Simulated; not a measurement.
Tl3+, configuration [Kr] 4d10 4f14 5s1.5 5p6 5d10 6p0.5 (fractional occupations, a model configuration). All-electron calculation, Dirac Kohn-Sham, exchange-only PBE, spin-unpolarised, spherical densities, finite nucleus; open shells fill j = l - 1/2 first; Fermi nuclear charge, rms radius 5.4759 fm. Program: a radial shooting solver on a logarithmic mesh with Libxc functionals.

Radial electron density D(r) = 4 pi r^2 rho(r):

| r (bohr) | D(r) (e/bohr) |
|---|---|
| 0.002432 | 39.95 |
| 0.002831 | 47.85 |
| 0.003269 | 56.23 |
| 0.003806 | 65.87 |
| 0.004431 | 76.10 |
| 0.005158 | 86.49 |
| 0.006005 | 96.51 |
| 0.006991 | 105.4 |
| 0.008138 | 112.5 |
| 0.009474 | 117.0 |
| 0.01103 | 118.5 |
| 0.01284 | 117.0 |
| 0.01495 | 113.1 |
| 0.0174 | 108.4 |
| 0.02026 | 105.1 |
| 0.02358 | 105.5 |
| 0.02746 | 111.2 |
| 0.03196 | 122.1 |
| 0.03721 | 135.7 |
| 0.04332 | 147.1 |
| 0.05043 | 151.6 |
| 0.05871 | 146.7 |
| 0.06834 | 134.8 |
| 0.07893 | 123.6 |
| 0.09189 | 119.9 |
| 0.107 | 127.0 |
| 0.1245 | 138.5 |
| 0.145 | 141.9 |
| 0.1688 | 128.9 |
| 0.1965 | 104.6 |
| 0.2287 | 84.43 |
| 0.2663 | 80.28 |
| 0.31 | 88.74 |
| 0.3609 | 94.69 |
| 0.4201 | 86.63 |
| 0.4891 | 66.68 |
| 0.5694 | 45.67 |
| 0.6629 | 31.94 |
| 0.7717 | 25.95 |
| 0.8983 | 23.26 |
| 1.046 | 20.04 |
| 1.218 | 15.44 |
| 1.417 | 10.51 |
| 1.65 | 6.384 |
| 1.906 | 3.625 |
| 2.218 | 1.827 |
| 2.583 | 0.8511 |
| 3.007 | 0.3691 |
| 3.5 | 0.1474 |
| 4.075 | 0.05187 |
| 4.744 | 0.01494 |
| 5.522 | 0.003253 |
| 6.429 | 0.0004977 |

D(r) has 4 maxima, at r = 0.0109, 0.0504, 0.139, 0.361 bohr, and minima at 0.0216, 0.0897, 0.256 bohr, inside which lie 2.03, 11.06, 30.10 electrons.

The run behind this took 0.15 s of wall time on one thread (processor not recorded).
